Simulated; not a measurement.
Ionisation ladder of silver, from Ag to Ag3+. Each ion is in the ground configuration listed by NIST, and IE = E(next ion) - E(this ion). All-electron calculation, Dirac Kohn-Sham, PBE, spin-unpolarised, spherical densities, finite nucleus; open shells fill j = l - 1/2 first; Fermi nuclear charge, rms radius 4.5454 fm. Program: a radial shooting solver on a logarithmic mesh with Libxc functionals.

| species | configuration | E (hartree) | IE, Delta-SCF (eV) | <r> HOMO (bohr) | IE, NIST (eV) | kind | error (eV) |
|---|---|---|---|---|---|---|---|
| Ag | [Kr] 4d10 5s1 | -5317.13068 | 7.759 | 3.17 | 7.576 | exp. | +0.183 |
| Ag+ | [Kr] 4d10 | -5316.84554 | 21.868 | 1.40 | 21.484 | exp. | +0.384 |
| Ag2+ | [Kr] 4d9 | -5316.04188 | 35.902 | 1.32 | 34.8 | semi-emp. | +1.102 |
| Ag3+ | [Kr] 4d8 | -5314.72251 | 51.378 | 1.25 | 49 | theory | +2.378 |

Reference values: NIST Atomic Spectra Database (exp. = measured, semi-emp. = semi-empirical, theory = theoretical value adopted there). The ionisation energy per charge of the ion left behind rises most, in proportion, at Ag+ ([Kr] 4d10), from 7.759 to 10.934 eV. Against the entries that are not theoretical the mean signed error is +2.5 % and the largest +3.2 %. Spin polarisation and multiplet splitting are left out, so open shells lie too high by an amount that depends on their filling.

Beside tabulated values, note that spin-unpolarised runs miss the spin-polarisation part of the exchange energy of open shells.

Run times: 5 timed runs behind this took 0.14 to 5.2 s of wall time each (median 0.14 s), on one thread (processor not recorded).
